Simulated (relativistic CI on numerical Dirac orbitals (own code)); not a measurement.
# Sensitivity of the levels of Ts⁷⁺ to α and to the nuclear radius

These numbers are calculated, not measured: Dirac-Coulomb-Breit CI, orbitals from a KLI potential per configuration, derivatives by finite differences, unscaled Slater integrals, QED left out (own radial code, finite nucleus).

Configuration list (outside the closed core [Rn] 5f14): 6d⁹7s, 6d⁸7s², 6d¹⁰, 6d⁹7p, 6d⁹7d, 6d⁸7s6f, 6d⁷7s²7p, 6d⁸7s7p. Levels of other configurations are missing.

With x = (α/α₀)² − 1 an excitation energy changes as ω = ω₀ + qx; K = 2q/ω₀ is the relative enhancement. Terms are leading LS components, so labels can repeat. The field-shift factor is F = δν/δ⟨r²⟩ for the transition from the lowest level.

Lowest level 6d¹⁰ ¹S0.

| Level | ω₀ (cm⁻¹) | q (cm⁻¹) | K | F (GHz/fm²) |
| --- | --- | --- | --- | --- |
| 6d⁹7s ³D3 | 73741 | -394000 | -10.7 | 3550 |
| 6d⁹7s ³D2 | 81842 | -390300 | -9.54 | 3520 |
| 6d⁹7s ³D1 | 124690 | -354900 | -5.69 | 3650 |
| 6d⁹7s ¹D2 | 129530 | -373800 | -5.77 | 3790 |
| 6d⁸7s² ³F4 | 160312 | -793300 | -9.9 | 7150 |
| 6d⁸7s² ¹D2 | 173615 | -764800 | -8.81 | 6900 |
| 6d⁹7p ³P°2 | 188059 | -359600 | -3.82 | 1180 |
| 6d⁹7p ³F°3 | 192009 | -349500 | -3.64 | 1130 |
| 6d⁸7s² ³P0 | 193300 | -786600 | -8.14 | 7110 |
| 6d⁸7s² ³F3 | 208094 | -756200 | -7.27 | 7270 |
| 6d⁸7s² ³P2 | 219339 | -753200 | -6.87 | 7250 |
| 6d⁸7s² ³P1 | 224115 | -756600 | -6.75 | 7270 |
| 6d⁸7s² ¹G4 | 226770 | -757600 | -6.68 | 7270 |
| 6d⁹7p ³F°2 | 237516 | -344500 | -2.9 | 1470 |
| 6d⁸7s7p ⁵D°4 | 248476 | -752000 | -6.05 | 4650 |
| 6d⁹7p ³D°1 | 250213 | -354800 | -2.84 | 1660 |
| 6d⁸7s7p ³D°2 | 263492 | -733800 | -5.57 | 4490 |
| 6d⁸7s7p ³G°5 | 263920 | -742900 | -5.63 | 4640 |
| 6d⁸7s² ³F2 | 265837 | -715900 | -5.39 | 7360 |
| 6d⁸7s7p ³D°3 | 270845 | -722800 | -5.34 | 4480 |
| 6d⁸7s7p ³G°4 | 273363 | -722100 | -5.28 | 4480 |
| 6d⁸7s7p ³D°3 | 276436 | -729400 | -5.28 | 4530 |
| 6d⁸7s7p ³F°2 | 279008 | -711800 | -5.1 | 4400 |

At this charge configurations can still be misplaced by up to about 7 % of their energy. Levels and lines within the n = 5 or 6 shells can be off by up to 10 % or somewhat more, and those that change n by about 2 %, since core polarisation is missing.
